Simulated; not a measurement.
Results of a calculation; reference values are marked as such.
All-electron atom: Ds I in [Rn] 5f14 6d8 7s2 (a chosen configuration; the ground configuration is not known). Level of theory: Dirac Kohn-Sham, PBE, spin-unpolarised, spherical densities, finite nucleus; open shells are shared between the two j in proportion to 2j + 1; Fermi nuclear charge, rms radius 6.05 fm (estimated from 0.836 A^(1/3) + 0.57 fm) (a radial shooting solver on a logarithmic mesh with Libxc functionals).

Spin-orbit splittings of the eigenvalues, e(l+1/2) - e(l-1/2), with zeta = 2 splitting/(2l+1) and mean radii in bohr:

shell  occ.  splitting (eV)  zeta (eV)  <r> j=l-1/2  <r> j=l+1/2
2p        6            9784       6523      0.03253      0.04556
3p        6            2355       1570       0.1021       0.1253
3d       10           411.8      164.7       0.1069       0.1133
4p        6           665.7      443.8       0.2324       0.2750
4d       10           109.7      43.86       0.2666       0.2781
4f       14           32.00      9.143       0.2577       0.2630
5p        6           187.3      124.9       0.4791       0.5640
5d       10           26.81      10.72       0.5996       0.6257
5f       14           5.359      1.531       0.7445       0.7630
6p        6           36.65      24.43        1.051        1.295
6d        8           2.513      1.005        1.804        1.979

Run time: the run behind this took 0.33 s of wall time on one thread (processor not recorded).
